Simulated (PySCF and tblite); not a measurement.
The numbers below are computed, except where a source is named.
C₄H₇F₃O, numbered as in [CH3:1][O:2][CH2:3][CH2:4][C:5]([F:6])([F:7])[F:8]. Geometries PBE0-D3(BJ)/def2-SVP; weights from PBE0-D3(BJ)/def2-TZVP energies and GFN2-xTB thermal corrections, with symmetry numbers and mirror pairs. Conformers within 4 kcal/mol (GFN2-xTB free energy) were kept, 7 at most. GIAO shieldings: PBE0/pcSseg-1. Shifts are against TMS (¹H), TMS (¹³C), CFCl3 (¹⁹F) at the same level. Programs: PySCF with density fitting and tblite.

Torsions listed: C1–O2–C3–C4, O2–C3–C4–C5. Of a mirror pair one member is shown.

```
conformer         shape  point group  mirror pair  ΔE(DFT)  Δ(G−E) at 330 K  δ H4 (ppm)
        1  -179°, -179°           Cs           no     0.00             0.00        2.13
        2    -176°, 69°           C1          yes     0.75             0.14        1.94
        3     76°, 174°           C1          yes     1.32             0.21        2.05
        4    -68°, -57°           C1          yes     1.80             0.49        1.92
```

Energies in kcal/mol; the thermal term leaves out symmetry numbers and mirror images.

Question: Work out the weights at 330 K and the ¹H shift of H4 under fast exchange.

Answer: RT = 0.656 kcal/mol. Each conformer gets RT ln(σ/g), with σ the rotational symmetry number and g = 2 for a mirror pair: 1: σ = 1, g = 1, G = 0.00 + 0.00 + 0.00 = 0.00, 0.00 above the lowest, exp(−ΔG/RT) = 1.000; 2: σ = 1, g = 2, G = 0.75 + 0.14 − 0.45 = 0.44, 0.44 above the lowest, exp(−ΔG/RT) = 0.515; 3: σ = 1, g = 2, G = 1.32 + 0.21 − 0.45 = 1.07, 1.07 above the lowest, exp(−ΔG/RT) = 0.195; 4: σ = 1, g = 2, G = 1.80 + 0.49 − 0.45 = 1.83, 1.83 above the lowest, exp(−ΔG/RT) = 0.062. The sum is 1.771, so the weights are 56.5, 29.1, 11.0, 3.5 %. The averaged shift is 2.06 ppm. At 298.15 K it is 2.07 ppm. At 298.15 K the leading conformer alone gives 2.13 ppm and bare DFT energies give 2.08 ppm.

Time and hardware: a run of the calculation behind this (15 atoms in its input) took 10 min on one thread of Intel Xeon Platinum 8259CL. The host was shared, so the time is rough.
